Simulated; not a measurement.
Values are calculated unless marked as measured or tabulated.
Species: Rn+. Configuration: [Hg] 6p5. Code: a radial shooting solver on a logarithmic mesh with Libxc functionals. Model: Dirac Kohn-Sham, Slater X-alpha with alpha = 1.045, spin-unpolarised, spherical densities, point nucleus; open shells fill j = l - 1/2 first.

Normalised radial functions P(r) = r R(r) (large component), r in bohr:

```
   r/bohr * 5d3/2, o 6p3/2 (the largest magnitude, 1.14, reaches the edge; | marks zero, & curves that meet)
 0.000786                             &
 0.000915                             &
 0.001065                             &
  0.00124                             &
 0.001432                             &
 0.001667                             &
 0.001941                             &
  0.00226                             &
  0.00261                             &
 0.003038                             &
 0.003537                             &
 0.004084                             &
 0.004755                             &
 0.005535                             &
 0.006444                             *o
 0.007442                             *o
 0.008664                             *o
  0.01009                             *o
  0.01174                             *o
  0.01356                             * o
  0.01579                             |*o
  0.01838                             |*o
   0.0214                             |*o
  0.02471                             | *o
  0.02877                             | *o
  0.03349                             |  &
  0.03867                             |  o*
  0.04502                             |  o *
  0.05241                             | o    *
  0.06102                             |o      *
  0.07047                             o        *
  0.08204                           o |         *
  0.09551                          o  |         *
   0.1112                         o   |        *
   0.1284                         o   |      *
   0.1495                          o  |  *
    0.174                            &|
    0.201                       *     |o
    0.234                  *          |   o
   0.2724               *             |     o
   0.3171               *             |     o
   0.3662                  *          |   o
   0.4263                        *    |o
   0.4963                          o  |   *
   0.5778                      o      |            *
   0.6673                    o        |                   *
   0.7768                    o        |                        *
   0.9043                        o    |                          *
    1.053                             o                        *
    1.216                             |     o               *
    1.415                             |           o   *
    1.648                             |          *    o
    1.903                             |      *          o
    2.215                             |   *             o
    2.579                             | *             o
    3.002                             |*          o
    3.467                             *        o
    4.037                             *    o
    4.699                             *  o
    5.471                             *o
    6.318                             *o
    7.355                             &
```

5d3/2: eigenvalue -67.038 eV, 2 radial nodes at r = 0.167, 0.466 bohr, <r> = 1.03 bohr, 90 % of the charge inside 1.51 bohr. 6p3/2: eigenvalue -18.113 eV, 4 radial nodes at r = 0.0674, 0.190, 0.443, 1.05 bohr, <r> = 2.29 bohr, 90 % of the charge inside 3.32 bohr.

The calculation behind this took 0.19 s of wall time on one thread (processor not recorded).
